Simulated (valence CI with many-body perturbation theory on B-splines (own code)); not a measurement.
**Level structure of Po⁺**

Method: relativistic CI+MBPT: five valence electrons over a frozen Dirac-Fock core [Xe] 4f14 5d10, radial functions for each j: 9 s, 9 p, 8 d, 6 f, 3 g, 1 h, with the one-electron correlation potential Σ1, the two-electron term Σ2, the three-electron term Σ3, Breit, model QED; selected CI, second order for the rest, scaled by the run's own slope (own B-spline code, finite nucleus).

Mean errors against measured p-block spectra of neutral and singly charged atoms are about 60 cm⁻¹ for light ones, 150 cm⁻¹ for heavy ones and 200 to 350 for 6p and 7p shells, the worst levels three or four times that. Among the levels kept, up to 1000 cm⁻¹ of a level comes from second order outside the variational space, and about a tenth of that is noise between levels of different J, which matters for small intervals.

Levels 46 to 51 of 51, with energies above the lowest level, (6s^2 6p1/2^2 6p3/2) J=3/2. "Leading %" is the weight of the configuration and term that name the level; weights of strongly mixed levels are sums over their largest components and can fall short. In the jj column 3d3/2^4 stands for four electrons in 3d with j = 3/2. Lifetimes count E1, E2, E3, M1 and M2 decay at the calculated energies, and are blank where another channel may lead or the interval is too uncertain; long ones can be off by a factor of two.

| No. | Configuration | Term | J | E (eV) | Leading % | Leading jj | Lifetime |
| --- | --- | --- | --- | --- | --- | --- | --- |
| 46 | 6s2.6p2.7p | 2P° | 3/2 | 13.111 | 53 | 6s^2 6p1/2 6p3/2 7p3/2 (87 %) | 7.03 ns |
| 47 | 6s2.6p2.7p | 2D° | 5/2 | 13.234 | 54 | 6s^2 6p1/2 6p3/2 7p3/2 (90 %) | 6.91 ns |
| 48 | 6s.6p4 | 4P | 3/2 | 13.360 | 27 | 6s^2 6p3/2^2 7s (33 %) | 343 ps |
| 49 | 6s2.6p2.7s | 4P | 5/2 | 13.362 | 44 | 6s^2 6p3/2^2 7s (84 %) | 1.64 ns |
| 50 | 6s2.6p2.7p | 2P° | 1/2 | 13.424 | 72 | 6s^2 6p1/2 6p3/2 7p3/2 (86 %) | 9.72 ns |
| 51 | 6s2.6p2.9s | 4P | 1/2 | 13.502 | 48 | 6s^2 6p1/2^2 9s (85 %) | 5.82 ns |

Timing: the calculation behind this needed 11 min of wall time on one thread of Intel Xeon at 2.3 GHz. The host was shared with other jobs.
